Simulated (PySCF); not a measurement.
# [Bi(CH3)3]2+ at several levels of theory

Computed with PySCF 2.14.0 (density fitting, no spin-orbit coupling) at the geometry relaxed with r2SCAN:

```xyz
13
[Bi(CH3)3]2+ (singlet)
Bi    0.0000    0.0000   -0.6190
C     2.2471    0.0000   -0.6517
H     2.5003    0.0000   -1.7304
H     2.5700    0.9279   -0.1535
H     2.5700   -0.9279   -0.1535
C    -1.1236    1.9461   -0.6517
H    -1.2502    2.1653   -1.7304
H    -2.0886    1.7617   -0.1535
H    -0.4814    2.6896   -0.1535
C    -1.1236   -1.9461   -0.6517
H    -1.2502   -2.1653   -1.7304
H    -0.4814   -2.6896   -0.1535
H    -2.0886   -1.7617   -0.1535
```

| level | basis | state | HOMO (eV) | gap (eV) | charge on Bi1 (e) | dipole about the centre of mass (D) | largest force component (eV/Å) |
| --- | --- | --- | --- | --- | --- | --- | --- |
| r2SCAN | Bi def2-SVP with ECP60, C def2-SVP, H def2-SVP | singlet | -18.51 | 3.34 | 1.10 | 0.33 | 0.01 |
| BP86 | the same | singlet | -18.37 | 2.96 | 1.04 | 0.34 | 0.28 |
| BLYP | the same | singlet | -18.07 | 2.84 | 0.99 | 0.33 | 0.31 |
| PBE0 | the same | singlet | -19.36 | 4.84 | 1.10 | 0.31 | 0.12 |
| CAM-B3LYP | the same | singlet | -20.51 | 6.97 | 1.03 | 0.30 | 0.09 |
| r2SCAN | Bi x2c-SVPall, C x2c-SVPall, H x2c-SVPall | singlet | -18.54 | 3.31 | 1.12 | 0.34 | 0.15 |

Charges are Mulliken's, which hang on the basis. The relaxation used the grid (50, 194), these runs (75, 302) or, all-electron (x2c bases, spin-free X2C Hamiltonian), (99, 590).

Question: What does r2SCAN with Bi def2-TZVP with ECP60, C def2-TZVP, H def2-TZVP give here?

Answer: state singlet, HOMO (eV) -18.36, gap (eV) 3.32, charge on Bi1 (e) 1.11, dipole about the centre of mass (D) 0.29, largest force component (eV/Å) 0.32. Time: 31 s on 2 threads of Arm Neoverse V2 (shared host), from free ions and atoms.

In the first row's basis the gap widens with exact exchange: 2.8 to 3.3 eV for BLYP, BP86, r2SCAN (none); 4.8 eV for PBE0 (a fixed share); 7.0 eV for CAM-B3LYP (rising or full at long range).

No frequency check is given that shows the relaxed geometry to be a minimum.
